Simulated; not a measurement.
Born–Oppenheimer molecular dynamics of C$_{2}$H$_{11}$NSi (15 atoms, charge 0, multiplicity 1). It starts from a rough guess of a transition structure, not a stationary point.

The calculation used UKS PBE0/6-31G.

| Quantity | Value |
| --- | --- |
| ensemble | NVE (velocity Verlet) |
| time step | 0.5 fs |
| steps asked | 150 |
| starting velocities drawn for | 300 K |
| seed | 132785 |

First frame:

```xyz
15
Properties=species:S:1:pos:R:3
Si -0.617 -0.057 0.125
H -0.576 -0.810 1.845
C 0.000 -1.683 -0.627
C -0.280 1.297 -1.201
H -2.064 0.092 0.321
H 0.232 -0.307 2.091
N 0.922 0.630 1.414
H -0.042 -1.649 -1.710
H -0.606 -2.520 -0.300
H 1.025 -1.892 -0.341
H -0.487 2.291 -0.815
H 0.751 1.294 -1.546
H -0.911 1.159 -2.076
H 0.769 1.580 1.726
H 1.882 0.576 1.093
```

(1) What does the run give?

(2) What happens to the structure?

(3) How do temperature and energy run in time?

Results:

(1) All steps were run.

```
steps done                                               : 150
time covered                                             : 75 fs
mean temperature over the second half                    : 1233 K
spread of the potential energy over the second half      : 10.3 meV per atom
mean potential energy of the second half above the start : -104.5 meV per atom
```

The conserved energy stayed within 0.47 meV per atom of its start (net change -0.15 meV per atom), so the integration is sound. The kinetic energy rose, since the run started high on the potential surface and went downhill. It ends in pieces (C2H9NSi + H2), so much of that is their flight and rotation, not heat. A run of 0.075 ps of so small a system gives no equilibrium averages. The orbitals were unrestricted but ended closed-shell. Limits of this set-up: no polarisation functions.

(2) The planned step would form Si1–N7, H2–H6 and break Si1–H2, H6–N7. These pairs go: Si1–N7 2.12 → 1.63 Å, H2–H6 0.98 → 0.68 Å, Si1–H2 1.88 → 8.99 Å, H6–N7 1.35 → 8.00 Å. In the last frame they stand as after the step (other bonds may differ from the relaxed reactants and products). It ends as C2H9NSi + H2. Pairs count as bonded within 1.25 times the sum of covalent radii (0.12 Å more for H–H). Another seed would give other details.

(3) 
| time (fs) | T (K) | potential energy less start (eV) | conserved less start (meV/atom) |
| --- | --- | --- | --- |
| 0 | 300 | 0.000 | 0.00 |
| 2.5 | 262 | 0.065 | 0.09 |
| 5 | 243 | 0.096 | 0.04 |
| 7.5 | 211 | 0.151 | 0.13 |
| 10 | 363 | -0.105 | 0.07 |
| 12.5 | 634 | -0.562 | -0.11 |
| 15 | 795 | -0.830 | 0.12 |
| 17.5 | 1063 | -1.281 | 0.02 |
| 20 | 1272 | -1.634 | -0.01 |
| 22.5 | 1304 | -1.683 | 0.25 |
| 25 | 1345 | -1.757 | -0.09 |
| 27.5 | 1230 | -1.562 | 0.02 |
| 30 | 1076 | -1.300 | 0.33 |
| 32.5 | 1202 | -1.519 | -0.14 |
| 35 | 1278 | -1.641 | 0.08 |
| 37.5 | 1369 | -1.795 | 0.11 |
| 40 | 1430 | -1.902 | -0.19 |
| 42.5 | 1321 | -1.714 | 0.09 |
| 45 | 1259 | -1.610 | 0.10 |
| 47.5 | 1284 | -1.657 | -0.18 |
| 50 | 1187 | -1.489 | 0.09 |
| 52.5 | 1158 | -1.441 | 0.03 |
| 55 | 1181 | -1.484 | -0.23 |
| 57.5 | 1097 | -1.338 | 0.14 |
| 60 | 1140 | -1.411 | -0.02 |
| 62.5 | 1275 | -1.643 | -0.28 |
| 65 | 1240 | -1.578 | 0.14 |
| 67.5 | 1308 | -1.697 | -0.19 |
| 70 | 1253 | -1.606 | -0.27 |
| 72.5 | 1104 | -1.350 | 0.14 |
| 75 | 1123 | -1.385 | -0.15 |

The run took 12 min on 1 thread of Arm Neoverse V2, on a shared host, peak memory 0.19 GiB.
